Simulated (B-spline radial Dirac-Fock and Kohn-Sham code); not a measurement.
Characteristic X-ray lines: Rn⁵⁺

System: the Rn⁵⁺ ion in the configuration [Xe] 4f14 5d10 6s2 6p1.

Calculated with a radial finite-basis atomic code, using Dirac-Fock energy differences between relaxed states, corrected for Breit and QED terms. A line energy is the difference of two single-hole energies; the list is a selection of electric-dipole transitions between resolved j subshells. The model has no electron correlation.

```
        line  energy (eV)  wavelength (Å)
 Kβ2' (K-N3)      97595.5         0.12704
Kβ2'' (K-N2)      97438.2         0.12724
  Kβ1 (K-M3)      94855.9         0.13071
  Kβ3 (K-M2)      94235.0         0.13157
  Kα1 (K-L3)      83781.1         0.14799
  Kα2 (K-L2)      81062.1         0.15295
 Lγ4 (L1-O3)      17927.6         0.69158
 Lγ6 (L2-O4)      17283.6         0.71735
 Lγ3 (L1-N3)      17258.2         0.71841
 Lγ2 (L1-N2)      17100.9         0.72502
 Lγ1 (L2-N4)      16765.8         0.73951
 Lγ5 (L2-N1)      16232.2         0.76382
 Lβ5 (L3-O5)      14569.1         0.85101
 Lβ3 (L1-M3)      14518.6         0.85397
 Lβ7 (L3-O1)      14396.9         0.86119
 Lβ1 (L2-M4)      14315.8         0.86606
 Lβ2 (L3-N5)      14076.1         0.88081
Lβ15 (L3-N4)      14046.8         0.88265
 Lβ4 (L1-M2)      13897.7         0.89212
 Lβ6 (L3-N1)      13513.3         0.91750
```
